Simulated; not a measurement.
Potential energy curve for hexachlorodisiloxane, SMILES Cl[Si](Cl)(Cl)O[Si](Cl)(Cl)Cl (Cl6OSi2), singlet. The Si1–Cl9 bond (Si1 also carries Cl, Cl, O; Cl9 carries nothing else) is varied alone, starting from the PBE0/def2-TZVP optimised geometry.

Level of theory: unrestricted PBE/cc-pVDZ.

The batch members p0 to p7 hold the bond at 1.67, 1.77, 1.89, 1.96, 2.02, 2.10, 2.14, 2.26 Å.

Input:

Input:
```yaml
# input.yaml
basis:
  gaussian: { orbitals: cc-pvdz }
hamiltonian:
  xc: pbe
batch:
  members: [p0.yaml, p1.yaml, p2.yaml, p3.yaml, p4.yaml, p5.yaml, p6.yaml, p7.yaml]

# p4.yaml, one of the 8 members of this batch
crystal:
  periodic: [false, false, false]
  atoms:
    - { symbol: Si, position_ang: [0.0, 0.0, 0.0] }
    - { symbol: Cl, position_ang: [1.66614213, -0.91278643, -0.68334321] }
    - { symbol: Cl, position_ang: [-1.64061885, -0.97083498, -0.67629022] }
    - { symbol: O, position_ang: [0.0, 1.51891798, -0.54030229] }
    - { symbol: Si, position_ang: [-0.65754327, 2.95272831, -0.87326749] }
    - { symbol: Cl, position_ang: [-1.88050709, 3.51735566, 0.63580307] }
    - { symbol: Cl, position_ang: [-1.71630553, 2.82807091, -2.59060283] }
    - { symbol: Cl, position_ang: [0.83349599, 4.29723829, -1.08606756] }
    - { symbol: Cl, position_ang: [0.0, 0.0, 2.02] }
total_charge: 0
magnetization:
  spin_polarized: true
```

Lines of the output on each member:

```
Member 0: Total energy: -92905.53066842 eV, -3414.2152784340 hartree
Member 3: Total energy: -92908.18639153 eV, -3414.3128744580 hartree
Member 1: Total energy: -92907.00358978 eV, -3414.2694072954 hartree
Member 2: Total energy: -92907.92948864 eV, -3414.3034334510 hartree
Member 4: Total energy: -92908.29085022 eV, -3414.3167132441 hartree
Member 5: Total energy: -92908.30767979 eV, -3414.3173317194 hartree
Member 7: Total energy: -92908.07206909 eV, -3414.3086731861 hartree
Member 6: Total energy: -92908.27618496 eV, -3414.3161743058 hartree
```

The unrestricted determinant behind UKS-PBE is spin-contaminated at 3.75 to 5.88 Å (<S²> up to 0.8, against 0.00 for a pure singlet).
